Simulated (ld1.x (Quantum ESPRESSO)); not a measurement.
# Configuration tests for Pu (PAW)

ld1.x (Quantum ESPRESSO) 7.5 input, shortened:

```
&input
   title='Pu', zed=94., rel=1, dft='PBESOL', iswitch=3,
   config='[Rn] 5f6 6d0 7s1.75 7p0'
 /
 &inputp
   pseudotype=3, lpaw=.true., tm=.true., lloc=-1, rcloc=2.20,
   nlcc=.true., new_core_ps=.true., rcore=1.20,
   which_augfun='BESSEL', rmatch_augfun=1.25
 /
8
6S  1  0   2.00   0.00  1.80  2.20  0.0
7S  2  0   1.75   0.00  1.80  2.20  0.0
6P  2  1   6.00   0.00  2.30  2.55  0.0
7P  3  1   0.00   0.00  2.30  2.55  0.0
6D  3  2   0.00   0.00  1.95  2.60  0.0
6D  3  2   0.00   3.40  1.95  2.60  0.0
5F  4  3   6.00   0.00  1.50  1.80  0.0
5F  4  3   0.00   1.20  1.50  1.80  0.0
 &test
   configts(1)='5f6 6s2 6p6 6d0 7s1.75 7p0'
 /
```

Energies are relative to the spin-unpolarised reference configuration 5f6 6s2 6p6 6d0 7s1.75 7p0; without spin polarisation the order of configurations can differ from experiment. Not all tests gave a result: test run stopped at test 4 of 7 (negative rho).

Its overlap operator is not positive definite in a basis up to 400 Ry (lowest eigenvalue s -0.58, d -0.48), so the file is unfit for use: the generalised eigenproblem breaks down once the basis is large enough, and its test numbers describe a broken file.

```csv
valence configuration,charge,ΔE all-electron (eV),error AE − PS (meV)
5f6 6s2 6p6 6d0 7s2 7p0,0,-1.120,+1.2
5f6 6s2 6p6 6d0 7s1 7p0,+1,5.235,-4.7
5f6 6s2 6p6 6d0 7s0 7p0,+2,16.884,-13
```

Levels in the configuration 5f6 6s2 6p6 6d0 7s0 7p0:

```
level  all-electron (eV)  pseudo (eV)
   5f            -15.228      -15.228
   6s            -62.480      -62.477
   6p            -35.775      -35.776
```

The ghost test of this file was not conclusive.

The run behind this took 4 s of wall time on one thread (processor not recorded).
